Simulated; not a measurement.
The numbers below are computed, except where a source is named.
Species: Db I. Configuration: [Hg] 5f14 6p4 6d3 7s2 7p2 (not the ground configuration).

Level of theory: Dirac Kohn-Sham, HCTH/407, spin-unpolarised, spherical densities, point nucleus; open shells fill j = l - 1/2 first (a radial shooting solver on a logarithmic mesh with Libxc functionals).

Energy parts (eV):
| part | energy |
|---|---|
| total | -1083259.35 |
| kinetic | 1467031.82 |
| electron-nucleus | -2926741.23 |
| Hartree | 393781.13 |
| exchange-correlation | -17331.06 |

Orbitals (lengths in bohr, moments of r in powers of bohr; r(90%) holds 90 % of the orbital's charge):
orbital,occ.,eigenvalue (eV),<1/r>,<r^4>,r(90%),<r^2>
1s1/2,2,-161784.5,161.9,9.212e-08,0.0208,0.0001743
2s1/2,2,-31901.84,42.31,0.00001158,0.0727,0.002510
2p1/2,2,-30860.56,42.03,6.329e-06,0.0621,0.001671
2p3/2,4,-23269.39,26.61,0.00001575,0.0783,0.002824
3s1/2,2,-8389.673,15.01,0.0004138,0.177,0.01643
3p1/2,2,-7922.890,14.86,0.0003424,0.169,0.01455
3p3/2,4,-6113.048,10.75,0.0006618,0.199,0.02055
3d3/2,4,-5427.391,10.65,0.0004039,0.177,0.01515
3d5/2,6,-5094.981,9.965,0.0004812,0.185,0.01669
4s1/2,2,-2308.181,6.413,0.007914,0.367,0.07437
4p1/2,2,-2091.346,6.280,0.007808,0.367,0.07303
4p3/2,4,-1588.670,4.875,0.01388,0.423,0.09794
4d3/2,4,-1261.780,4.708,0.01351,0.422,0.09415
4d5/2,6,-1175.624,4.463,0.01563,0.438,0.1015
4f5/2,6,-744.4416,4.239,0.01364,0.425,0.08933
4f7/2,8,-719.7975,4.147,0.01461,0.432,0.09262
5s1/2,2,-560.9903,2.933,0.1224,0.725,0.2964
5p1/2,2,-469.2217,2.811,0.1387,0.749,0.3130
5p3/2,4,-333.0438,2.266,0.2499,0.868,0.4198
5d3/2,4,-202.5836,2.052,0.3603,0.953,0.4924
5d5/2,6,-182.7809,1.951,0.4243,0.993,0.5338
5f5/2,6,-34.8712,1.504,1.505,1.35,0.9034
5f7/2,8,-31.4444,1.462,1.701,1.39,0.9552
6s1/2,2,-93.0264,1.248,2.587,1.56,1.349
6p1/2,2,-63.6041,1.127,3.819,1.72,1.616
6p3/2,2,-39.5603,0.8972,8.254,2.08,2.356
6d3/2,3,-8.5213,0.6266,43.04,3.13,4.923
6d5/2,0,-6.8746,0.5824,59.15,3.38,5.700
7s1/2,2,-9.2562,0.4505,125.2,4.10,9.023
7p1/2,2,-3.8900,0.3494,397.7,5.54,15.33
7p3/2,0,-2.0315,0.2598,1200,7.34,26.91

The highest occupied level is 7p1/2 at -3.890 eV. The configuration is held as typed, so some empty levels lie below it. Summed over all electrons, <r^2> = 98.53 bohr^2, which gives a Langevin (diamagnetic) susceptibility term of -78 x 10^-6 cm^3/mol.

The calculation behind this needed 0.23 s on one thread (processor not recorded).
